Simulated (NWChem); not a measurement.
System: C5H5In, singlet; SMILES of its parts [In+].c1cc[cH-]c1

Here is an NWChem input.

```
start job
memory heap 200 mb stack 900 mb global 1100 mb
geometry units angstroms noautosym nocenter noautoz
  In     0.000000     0.000000     0.972486
  C     -1.063461     0.570876    -1.386799
  C     -0.871563    -0.835001    -1.386799
  C      0.524805    -1.086935    -1.386799
  C      1.195911     0.163238    -1.386799
  C      0.214308     1.187822    -1.386799
  H     -2.023600     1.086348    -1.420232
  H     -1.658505    -1.588858    -1.420232
  H      0.998587    -2.068316    -1.420232
  H      2.275666     0.310568    -1.420232
  H      0.407852     2.260258    -1.420232
end
basis spherical
  * library def2-svp
end
ecp
  In library def2-ecp
end
dft
  xc b3lyp
  iterations 150
end
property
  response 1 0.0773
end
task dft property
```

Output (shortened):

```
             Northwest Computational Chemistry Package (NWChem) 7.3.0
             --------------------------------------------------------

                             Geometry "geometry" -> ""
                             -------------------------

 Output coordinates in angstroms (scale by  1.889725989 to convert to a.u.)

  No.       Tag          Charge          X              Y              Z
 ---- ---------------- ---------- -------------- -------------- --------------
    1 In                  49.0000     0.00000000     0.00000000     0.97248600
    2 C                    6.0000    -1.06346100     0.57087600    -1.38679900
    3 C                    6.0000    -0.87156300    -0.83500100    -1.38679900
    4 C                    6.0000     0.52480500    -1.08693500    -1.38679900
    5 C                    6.0000     1.19591100     0.16323800    -1.38679900
    6 C                    6.0000     0.21430800     1.18782200    -1.38679900
    7 H                    1.0000    -2.02360000     1.08634800    -1.42023200
    8 H                    1.0000    -1.65850500    -1.58885800    -1.42023200
    9 H                    1.0000     0.99858700    -2.06831600    -1.42023200
   10 H                    1.0000     2.27566600     0.31056800    -1.42023200
   11 H                    1.0000     0.40785200     2.26025800    -1.42023200

 Effective nuclear repulsion energy (a.u.)     481.0378507057

                                 NWChem DFT Module
                                 -----------------

 Summary of "ao basis" -> "ao basis" (spherical)
 ------------------------------------------------------------------------------
       Tag                 Description            Shells   Functions and Types
 ---------------- ------------------------------  ------  ---------------------
 In                         def2-svp                10       26   4s4p2d
 C                          def2-svp                 6       14   3s2p1d
 H                          def2-svp                 3        5   2s1p

            General Information
            -------------------
          SCF calculation type: DFT
          Wavefunction type:  closed shell.
          No. of atoms     :    11
          No. of electrons :    56
           Alpha electrons :    28
            Beta electrons :    28
          Charge           :     0
          Spin multiplicity:     1
          Use of symmetry is: off; symmetry adaption is: off
          Maximum number of iterations: 150
          AO basis - number of functions:   121
                     number of shells:    55
          Convergence on energy requested:  1.00D-06
          Convergence on density requested:  1.00D-05
          Convergence on gradient requested:  5.00D-04

              XC Information
              --------------
                         B3LYP Method XC Potential
                     Hartree-Fock (Exact) Exchange  0.200
                        Slater Exchange Functional  0.800 local
                    Becke 1988 Exchange Functional  0.720 non-local
              Lee-Yang-Parr Correlation Functional  0.810
                  VWN I RPA Correlation Functional  0.190 local

             Grid Information
             ----------------
          Grid used for XC integration:  medium
          Radial quadrature: Mura-Knowles
          Angular quadrature: Lebedev.
          Tag              B.-S. Rad. Rad. Pts. Rad. Cut. Ang. Pts.
          ---              ---------- --------- --------- ---------
          In                  1.55      123          10.0       590
          C                   0.70       49          10.0       434
          H                   0.35       45          11.0       434
          Grid pruning is: on
          Number of quadrature shells:   593
          Spatial weights used:  Erf1

      Superposition of Atomic Density Guess
      -------------------------------------

 Sum of atomic energies:        -408.67074960

      Non-variational initial energy
      ------------------------------

 Total energy =    -383.752590
 1-e energy   =   -1167.868830
 2-e energy   =     493.147932
 HOMO         =      -0.272624
 LUMO         =       0.028631

   convergence    iter        energy       DeltaE   RMS-Dens  Diis-err
 ---------------- ----- ----------------- --------- --------- ---------
 d= 0,ls=0.0,diis     1   -383.5547016204 -6.75D+02  1.14D-02  4.24D-01
 d= 0,ls=0.0,diis     2   -383.5779625174 -2.33D-02  6.02D-03  2.40D-01
 d= 0,ls=0.0,diis     3   -383.6033235100 -2.54D-02  2.03D-03  9.88D-02
 d= 0,ls=0.0,diis     4   -383.6189036896 -1.56D-02  3.80D-04  6.45D-04
 d= 0,ls=0.0,diis     5   -383.6190046669 -1.01D-04  8.32D-05  4.93D-05
  Resetting Diis
 d= 0,ls=0.0,diis     6   -383.6190106100 -5.94D-06  2.81D-05  4.06D-06
 d= 0,ls=0.0,diis     7   -383.6190111470 -5.37D-07  5.70D-06  7.32D-08

         Total DFT energy =     -383.619011146997
      One electron energy =    -1173.049257132757
           Coulomb energy =      544.217492406291
    Exchange-Corr. energy =      -45.755554054910
 Nuclear repulsion energy =      290.968307634379

 Numeric. integr. density =       56.000041102076

                       DFT Final Molecular Orbital Analysis
                       ------------------------------------

 Vector   26  Occ=2.000000D+00  E=-2.585633D-01
              MO Center= -1.8D-06,  3.8D-06,  8.3D-01, r^2= 3.7D+00
   Bfn.  Coefficient  Atom+Function         Bfn.  Coefficient  Atom+Function
  ----- ------------  ---------------      ----- ------------  ---------------
     3      0.707249   1 In s                 1     -0.424988   1 In s
     4      0.419644   1 In s                13      0.154475   1 In pz
    32     -0.132606   2 C  pz               46     -0.132603   3 C  pz
    60     -0.132600   4 C  pz               74     -0.132602   5 C  pz
    88     -0.132606   6 C  pz                2      0.102701   1 In s

 Vector   27  Occ=2.000000D+00  E=-2.304291D-01
              MO Center= -3.4D-06, -1.2D-06, -1.1D+00, r^2= 3.1D+00
   Bfn.  Coefficient  Atom+Function         Bfn.  Coefficient  Atom+Function
  ----- ------------  ---------------      ----- ------------  ---------------
    46      0.347559   3 C  pz               74     -0.317361   5 C  pz
    49      0.271749   3 C  pz               77     -0.248139   5 C  pz
    88     -0.244997   6 C  pz               91     -0.191559   6 C  pz
    32      0.165947   2 C  pz               11     -0.140732   1 In px
    35      0.129750   2 C  pz               12     -0.093959   1 In py

 Vector   28  Occ=2.000000D+00  E=-2.304285D-01
              MO Center=  3.2D-06, -3.3D-06, -1.1D+00, r^2= 3.1D+00
   Bfn.  Coefficient  Atom+Function         Bfn.  Coefficient  Atom+Function
  ----- ------------  ---------------      ----- ------------  ---------------
    60      0.349571   4 C  pz               32     -0.311524   2 C  pz
    63      0.273321   4 C  pz               88     -0.254089   6 C  pz
    35     -0.243574   2 C  pz               91     -0.198668   6 C  pz
    74      0.154491   5 C  pz               12     -0.140733   1 In py
    77      0.120792   5 C  pz               11      0.093961   1 In px

 Vector   29  Occ=0.000000D+00  E=-2.750544D-02
              MO Center=  1.2D-05,  1.5D-06,  9.6D-01, r^2= 5.5D+00
   Bfn.  Coefficient  Atom+Function         Bfn.  Coefficient  Atom+Function
  ----- ------------  ---------------      ----- ------------  ---------------
    14      0.762400   1 In px               11      0.439293   1 In px
    77     -0.172405   5 C  pz               35      0.156373   2 C  pz
    74     -0.153093   5 C  pz               32      0.138860   2 C  pz
     8     -0.129613   1 In px               49      0.122583   3 C  pz
     5     -0.119770   1 In px               46      0.108850   3 C  pz

 Vector   30  Occ=0.000000D+00  E=-2.750513D-02
              MO Center=  2.1D-06,  1.1D-05,  9.6D-01, r^2= 5.5D+00
   Bfn.  Coefficient  Atom+Function         Bfn.  Coefficient  Atom+Function
  ----- ------------  ---------------      ----- ------------  ---------------
    15      0.762397   1 In py               12      0.439296   1 In py
    91     -0.172851   6 C  pz               63      0.155079   4 C  pz
    88     -0.153489   6 C  pz               60      0.137711   4 C  pz
     9     -0.129614   1 In py               49      0.124598   3 C  pz
     6     -0.119770   1 In py               46      0.110639   3 C  pz

 Vector   31  Occ=0.000000D+00  E= 1.347906D-02
              MO Center=  1.1D-06, -1.9D-07,  1.6D+00, r^2= 5.7D+00
   Bfn.  Coefficient  Atom+Function         Bfn.  Coefficient  Atom+Function
  ----- ------------  ---------------      ----- ------------  ---------------
    16      1.199808   1 In pz               13      0.376074   1 In pz
     3     -0.355153   1 In s                 4     -0.323274   1 In s
     1      0.190433   1 In s                29      0.156592   2 C  s
    43      0.156579   3 C  s                57      0.156601   4 C  s
    71      0.156583   5 C  s                85      0.156590   6 C  s

     Multipole analysis of the density
     ---------------------------------

     L   x y z        total         alpha         beta         nuclear
     -   - - -        -----         -----         ----         -------
     0   0 0 0     -0.000000    -28.000000    -28.000000     56.000000

     1   1 0 0     -0.000007     -0.000004     -0.000004      0.000000
     1   0 1 0     -0.000006     -0.000003     -0.000003     -0.000000
     1   0 0 1      0.392481     26.919729     26.919729    -53.446977

     2   2 0 0    -37.470944    -81.301424    -81.301424    125.131904
     2   1 1 0      0.000005     -0.000006     -0.000006      0.000017
     2   1 0 1     -0.000018     -0.000009     -0.000009      0.000000
     2   0 2 0    -37.470942    -81.301412    -81.301412    125.131881
     2   0 1 1     -0.000035     -0.000017     -0.000017      0.000000
     2   0 0 2    -42.623750   -177.799392   -177.799392    312.975033

 *** CALLING NEW AORESP DRIVER FOR CLOSED AND OPEN SHELLS ***
 Entering AOResponse driver routine

--------------------------------------------------------------------------------

          -----------------------------------------------
          Solving response equations for perturbing field
          -----------------------------------------------

 number of frequencies:     1
 frequency in a.u.:  0.7730000E-01
 Perturbing field: electric
 Using El. Dipole Length Gauge

 Setting up CPKS with frequency omega =      0.07730000 a.u.

                            NWChem Dynamic CPHF Module
                            --------------------------

    scftype = RHF
    nclosed =   28
      nopen =    0
  variables =     5208
  num. vecs =        3
  tolerance =   1.0D-04
  max. iter =   50

 SCF residual:    3.4391320088265480E-004

Iterative solution of linear equations
  No. of variables     5208
  No. of equations        3
  Maximum subspace       30
       Convergence  1.0D-04

   iter   nsub   residual    time
   ----  ------  --------  ---------
     1      3    8.64D+00      45.1
     2      6    2.85D+00      62.7
     3      9    4.80D-01      80.8
     4     12    1.27D-01      96.9
     5     15    1.50D-02     112.2
     6     18    4.48D-03     129.9
     7     21    1.23D-03     147.3
     8     24    1.22D-04     163.5
     9     27    1.52D-05     178.0

 Electric Dipole Response Matrix (nonzero elements):

              1        2        3
    1   85.6417  -0.0000   0.0002
    2   -0.0000  85.6416   0.0002
    3    0.0002   0.0002 109.3933

 ------------------------------------------
 average:        93.55886 + I       0.00000

 DFT Linear Response polarizability / au
 Frequency  =       0.0773000 / au
 Wavelength =     589.4353558 / nm
              X              Y              Z
 -----------------------------------------------
 X      85.6416539     -0.0000482      0.0001580
 Y      -0.0000482     85.6415928      0.0002091
 Z       0.0001580      0.0002092    109.3933197
 -----------------------------------------------
 Eigenvalues =      85.6416804     85.6415662    109.3933197
 Isotropic   =      93.5588555
 Anisotropic =      23.7516964
 -----------------------------------------------

 Magnetic Dipole Response Matrix (nonzero elements):
```

Level: B3LYP/def2-SVP with def2 effective core potentials on In. Low-valent species are run as closed-shell singlets; no triplet was tried in these runs. The geometry was optimised at PBE0/def2-SVP. Not confirmed as a minimum by frequencies. def2 effective core potentials on In; no spin-orbit coupling.
